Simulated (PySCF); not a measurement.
**NMR parameters of SnMe3(NEt2)**

SnMe3(NEt2), C7H19NSn, point group C1.

Bonds: Sn1-C2, Sn1-C6, Sn1-C10, Sn1-N14, N14-C15, N14-C17, C15-C16, C17-C18. C2 carries H3, H4, H5; C6 carries H7, H8, H9; C10 carries H11, H12, H13; C15 carries H19, H20; C16 carries H21, H22, H23; C17 carries H24, H25; C18 carries H26, H27, H28.

GIAO calculations in PySCF 2.14 on the PBE0-D3(BJ)/def2-SVP structure: isolated species, scalar relativity only through the core potential, equivalent atoms averaged; basis pcSseg-1 (def2-TZVP on Sn).

(1) Give the isotropic shieldings (ppm) with PBE0, wB97X-D.

(2) And the chemical shifts, against references computed in the same way?

(3) Which part of the shielding of N14 depends on the functional?

## Answers

(1) 
| atoms | environment | PBE0 | wB97X-D |
| --- | --- | --- | --- |
| N14 | nitrogen bonded to 2 C, Sn | 214.3 | 220.7 |
| C15/C17 | carbon bonded to C, N, 2 H | 140.9 | 141.5 |
| C16/C18 | carbon bonded to C, 3 H | 167.7 | 167.3 |
| C2/C6/C10 | carbon bonded to Sn, 3 H | 191.1 | 192.0 |
| H19/H20/H24/H25 | hydrogen on a carbon bonded to C, N | 28.50 | 28.70 |
| H21/H22/H23/H26/H27/H28 | hydrogen on a carbon bonded to C | 30.34 | 30.45 |
| H3/H4/H5/H7/H8/H9/H11/H12/H13 | hydrogen on a carbon bonded to Sn | 31.16 | 31.30 |
| HOMO–LUMO gap (eV) | – | 6.09 | 9.66 |

(2) 
```tsv
atoms	nucleus, reference	PBE0	wB97X-D
N14	¹⁵N, NH3	51.4	43.3
C15/C17	¹³C, TMS	43.5	43.0
C16/C18	¹³C, TMS	16.7	17.3
C2/C6/C10	¹³C, TMS	-6.7	-7.4
H19/H20/H24/H25	¹H, TMS	2.77	2.68
H21/H22/H23/H26/H27/H28	¹H, TMS	0.92	0.93
H3/H4/H5/H7/H8/H9/H11/H12/H13	¹H, TMS	0.11	0.08
```

(3) Diamagnetic: PBE0 333, wB97X-D 333 ppm; paramagnetic: PBE0 -119, wB97X-D -113 ppm. The diamagnetic part, set mainly by inner electrons, hardly moves; the paramagnetic part goes with low-lying magnetically allowed excitations and carries the spread.

Sn is described by an effective core potential, so it has no shielding of its own here; spin–orbit effects on the atoms bonded to it, which can be large, are absent, and the values of these neighbours are rough. Experimental scales use liquid or dissolved standards, which lie at an offset from isolated NH3 (liquid NH3: subtract about 20 ppm).

Wall time of the runs with 28 atoms in the input: PBE0/pcSseg-1 Sn:def2-TZVP NMR shielding, 42 s; wB97X-D/pcSseg-1 Sn:def2-TZVP NMR shielding, 44 s. They ran on 2 threads of Intel Xeon 6975P-C. This isn't a like-for-like benchmark. The hosts were shared with other jobs, which can slow a run.
